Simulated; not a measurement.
Species: the nobelium ion No40+. Configuration: [Kr] 4d10 4f14 5s2 (the NIST ground configuration).

Method: scalar-relativistic Kohn-Sham, BLYP, spin-polarised, spherical densities, finite nucleus; Fermi nuclear charge, rms radius 5.9 fm (estimated from 0.836 A^(1/3) + 0.57 fm); computed with a radial shooting solver on a logarithmic mesh with Libxc functionals.

Energy parts (eV):
| part | energy |
|---|---|
| total | -972034.47 |
| kinetic | 1206062.76 |
| electron-nucleus | -2425764.62 |
| Hartree | 261697.41 |
| exchange-correlation | -14030.02 |

Orbitals (lengths in bohr, moments of r in powers of bohr; <r^-3> diverges for s and p1/2; r(max) is where P^2 peaks; r(90%) holds 90 % of the orbital's charge):
\begin{tabular}{lrrrrrr}
orbital & occ. & eigenvalue (eV) & <r^4> & r(90%) & <r^-3> & r(max) \\ \hline
1s & 2 & -151387.1 & 1.105e-07 & 0.0218 & - & 0.006633 \\
2s & 2 & -30635.72 & 0.00001429 & 0.0765 & - & 0.04083 \\
2p & 6 & -24680.04 & 0.00001469 & 0.0769 & 74810 & 0.03611 \\
3s & 2 & -8993.964 & 0.0004994 & 0.185 & - & 0.1164 \\
3p & 6 & -7375.499 & 0.0006506 & 0.198 & 19010 & 0.1219 \\
3d & 10 & -6195.987 & 0.0005085 & 0.187 & 1900 & 0.1001 \\
4s & 2 & -3378.795 & 0.009217 & 0.382 & - & 0.2569 \\
4p & 6 & -2844.135 & 0.01326 & 0.419 & 5440 & 0.2790 \\
4d & 10 & -2389.510 & 0.01550 & 0.437 & 512.9 & 0.2801 \\
4f & 14 & -1943.258 & 0.01383 & 0.428 & 121.8 & 0.2365 \\
5s & 2 & -1686.567 & 0.1059 & 0.698 & - & 0.4993 \\
\end{tabular}

The highest occupied level is 5s at -1686.6 eV. Summed over all electrons, <r^2> = 3.953 bohr^2, which gives a Langevin (diamagnetic) susceptibility term of -3.13 x 10^-6 cm^3/mol. For comparison, the ionisation energy in NIST's Atomic Spectra Database is 1680 eV (theoretical). In exact Kohn-Sham theory the highest level is minus the ionisation energy, but local and semilocal functionals leave it too shallow, through self-interaction and a potential that decays too fast; potentials with the right tail come closer. The electron density at the nucleus is 1.638e+07 e/bohr^3 (large components only). The density falls to 0.001 e/bohr^3 at r = 1.10 bohr.

Beside tabulated values, note that scalar-relativistic runs lack spin-orbit coupling.

Cost: the run behind this took 0.3 s of wall time on one thread (processor not recorded).
